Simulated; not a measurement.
Reactions of `[CH3][Al]([F])[CH2][SiH3]`.

Program: an electronic-structure code. Geometries: PBE0-D4/def2-TZVP. ΔE: electronic, gas phase. CBS: MP2 limit from def2 TZ/QZ plus the TZ coupled-cluster correction, frozen cores. This one scheme is used for every species. DFT in def2-TZVPP. B3LYP here is the variant with VWN-RPA as its local correlation; programs differ in this. Triplets are unrestricted, without spin–orbit coupling. For Ge, Se outer-core shells are correlated without core-valence functions, which leaves a few kJ/mol of doubt a bond. Scalar relativity is left out up to krypton. Each species was taken in one conformer, which may not be the lowest.

| reaction | B3LYP-D4 (kcal/mol) | ωB97X-V (kcal/mol) | MP2/CBS(def2) (kcal/mol) | CCSD(T)/CBS(def2) (kcal/mol) |
| --- | --- | --- | --- | --- |
| `[CH3][Al]([F])[CH2][SiH3]` + H₂ → `[F][AlH][CH2][SiH3]` + CH₄ | -5.2 | -5.5 | -3.6 | -4.6 |
| `[CH3][Al]([F])[CH2][SiH3]` → `[CH3][Al]([CH3])[F]` + `[SiH2]` | 57.1 | 61.0 | 63.7 | 58.8 |
| `[CH3][Al]([F])[CH2][SiH3]` → `[F][AlH][CH2][SiH3]` + `[CH2]` (triplet) | 113.9 | 117.5 | 119.0 | 115.6 |
| `[CH3][Al]([F])[CH2][SiH3]` + `O=CO` → `O=CO[SiH3]` + `[CH3][Al]([CH3])[F]` | -16.8 | -16.3 | -16.8 | -16.5 |
| `[CH3][Al]([F])[CH2][SiH3]` + `NB(O)Cl` → `NB(Cl)O[SiH3]` + `[CH3][Al]([CH3])[F]` | -18.0 | -16.8 | -17.1 | -17.0 |
| `[CH3][Al]([F])[CH2][SiH3]` + `[AlH2][SeH]` → `[AlH2][Se][SiH3]` + `[CH3][Al]([CH3])[F]` | -12.9 | -12.6 | -14.4 | -13.2 |
| `[CH3][Al]([F])[CH2][SiH3]` + `[NH2][Ge][OH]` → `[NH2][Ge][O][SiH3]` + `[CH3][Al]([CH3])[F]` | -23.8 | -22.6 | -23.3 | -22.9 |
| `[CH3][Al]([F])[CH2][SiH3]` + CH₃NH₂ → `C[NH][Al]([CH3])[F]` + `C[SiH3]` | -20.0 | -19.1 | -19.4 | -19.1 |
| `[CH3][Al]([F])[CH2][SiH3]` + H–F → `[CH3][Al]([F])[CH2]F` + SiH₄ | 27.0 | 27.5 | 35.4 | 32.1 |
| `[CH3][Al]([F])[CH2][SiH3]` + `[SiH3]S` → `[CH3][Al]([F])[S][SiH3]` + `C[SiH3]` | -26.2 | -26.0 | -27.3 | -26.4 |

Largest T1 diagnostic: 0.016, for `O=CO`.

Wall times of runs on species here (2 to 13 atoms): PBE0-D4/def2-TZVPP single point (23 runs), 0.05 to 6.5 s each; B3LYP-D4/def2-TZVPP single point (23 runs), 0.1 to 10 s each; wB97X-V/def2-TZVPP single point (23 runs), 0.15 to 17 s each; PBE0-D4/def2-TZVP relaxation (23 runs), 0.15 s to 5.7 min each; CCSD(T)/def2-TZVPP single point (23 runs), 0.1 s to 6.4 min each; PBE0-D4/def2-TZVP vibrational analysis (20 runs), 0.15 s to 2.7 min each. They ran on 2 to 4 threads of various AMD EPYC and Arm Neoverse processors (where recorded). Some hosts were shared, so the times are rough. The program was a development build.
